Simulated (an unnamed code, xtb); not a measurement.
PBE against B3LYP (VWN5) for TaI5, multiplicity 1. Each level is taken at its own relaxed geometries (xtb for GFN2-xTB; the unnamed code for the rest; where no basis is named, def2-SVP with def2 ECPs; DFT functionals carry a dispersion term only where D3 is named).

The structure compared is the lowest at B3LYP (VWN5) among those that both levels reach and that pass the checks made (modes over 15 cm⁻¹, clear bonding, no singlet with degenerate open orbitals and, where defined, T1 under 0.022 for singlets or 0.03 for open shells and <S²> within 0.1 of the pure value). Its geometry at B3LYP (VWN5):

```xyz
6

Ta     0.0000     0.0000     0.0000
I     -0.1399     0.6413    -2.6069
I      1.6057     2.1837     0.4510
I     -1.6057    -2.1837    -0.4509
I      1.9553    -1.6201     0.8825
I     -1.8154     0.9788     1.7243
```
Charge 0, spin multiplicity 1.

| quantity | GFN2-xTB | PBE | B3LYP (VWN5) | PBE − B3LYP (VWN5) |
|---|---|---|---|---|
| mean I–Ta bond (Å) | 2.751 | 2.704 | 2.712 | -0.008 |
| highest mode (cm⁻¹) | 205 | 205 | 204 | +1 |
| harmonic zero-point energy (kcal/mol) | 1.82 | 1.90 | 1.91 | -0.01 |

The ab initio and DFT runs are restricted. B3LYP (VWN5) started from a stationary point reached with GFN2-xTB; PBE started from a stationary point reached with GFN2-xTB. Only some starts were tried; other isomers or loose complexes may lie lower. Modes are matched by rank, not by symmetry. 

B3LYP (VWN5) is itself an approximate functional, so these are differences between two approximations. Differences are taken before rounding.
Like structures have the same bonds, angles within 12° and torsions within 30°; open shells and d-metal species must also agree within 0.045 Å and 12 % in the top mode, and such a diatomic may not be both longer by over 0.015 Å and stiffer by over 3 % at one level, to screen out the grossest mismatches of electronic state.
Spin–orbit coupling is left out, which matters for heavy atoms.
Bonds are judged by distance (1.2 times the sum of covalent radii, 1.32 for bridging hydrogen, 1.5 where pieces are held stiffly; atoms across a flat four-ring of two O, N, S or halogen bridges, and doubly bridged s-block atoms, are not joined).
